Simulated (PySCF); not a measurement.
Isomers of C6H11P, one GFN2-xTB conformer each. Single-point energies are computed at PBE0/pcSseg-1 (PySCF, gas phase, no added dispersion term), electronic only.

Question: Rank them by PBE0/pcSseg-1 energy, lowest first (kJ/mol).
A. `[CH3:1][CH2:2][C:3]1=[CH:4][P:5]1[CH2:6][CH3:7]` with C1–C2–C3–C4 0°, C4–P5–C6–C7 -55°
B. `[CH2:1]=[CH:2][P:3]([CH3:4])[CH:5]1[CH2:6][CH2:7]1` with C1–C2–P3–C4 133°, C2–P3–C5–C6 -167°
C. `[CH3:1][CH2:2][C@@H:3]([CH3:4])[P:5]1[CH:6]=[CH:7]1` with C1–C2–C3–C4 175°, C2–C3–P5–C6 112°
D. `[CH2:1]=[P:2][CH:3]1[CH2:4][CH2:5][CH2:6][CH2:7]1` with C1–P2–C3–C4 96°, P2–C3–C4–C5 144°, C3–C4–C5–C6 -39°, C4–C5–C6–C7 41°, C5–C6–C7–C3 -28°
E. `[CH:1]#[C:2][CH2:3][PH:4][CH2:5][CH2:6][CH3:7]` with C2–C3–P4–C5 87°, C3–P4–C5–C6 -77°, P4–C5–C6–C7 -173°
F. `[CH3:1][C:2]1=[C:3]([CH:4]([CH3:5])[CH3:6])[PH:7]1` with C2–C3–C4–C5 122°
G. `[CH:1]#[C:2][CH2:3][P:4](=[CH2:5])([CH3:6])[CH3:7]` with C2–C3–P4–C5 180°

Answer: D (0.0), B (60.8), F (72.1), A (86.4), C (116.3), E (122.9), G (232.8).

As drawn, the highest has a C≡C bond, which the lowest lacks. Neighbours about 10 kJ/mol apart or less (CC[C@@H](C)P1C=C1 and C#CCPCCC) can change places with a better method, another conformer or zero-point energy. GFN2-xTB itself gives, in the same order: 0.0, 89.6, 91.4, 125.9, 150.1, 120.8, 256.1. Both levels put the same isomer lowest; measured from each level's own lowest isomer, the values differ by up to 39.5 kJ/mol (CCC1=CP1CC: 125.9 against 86.4).

Which frontier levels, dipoles and rotational constants go with these structures?

| SMILES | HOMO (eV, PBE0/pcSseg-1) | LUMO (eV) | dipole (D) | A, B, C (MHz) |
| --- | --- | --- | --- | --- |
| C=PC1CCCC1 | -7.30 | -1.37 | 1.39 | 5062, 1328, 1182 |
| C=CP(C)C1CC1 | -6.44 | -0.03 | 1.21 | 2865, 1849, 1269 |
| CC1=C(C(C)C)P1 | -6.30 | 0.35 | 2.18 | 2826, 1605, 1116 |
| CCC1=CP1CC | -6.27 | 0.15 | 1.92 | 4267, 1140, 1079 |
| CC[C@@H](C)P1C=C1 | -6.45 | -0.33 | 1.44 | 3016, 1746, 1287 |
| C#CCPCCC | -7.04 | 0.60 | 1.40 | 2621, 1399, 997.0 |
| C#CCP(=C)(C)C | -5.32 | 0.47 | 2.28 | 3653, 1405, 1375 |

Time and hardware: 7 timed runs behind this (PBE0/pcSseg-1 NMR shielding; inputs of 18 atoms) took 19 to 88 s of wall time each (median 47 s), on one thread of various Arm Neoverse processors (where recorded). Some hosts were shared with other jobs.
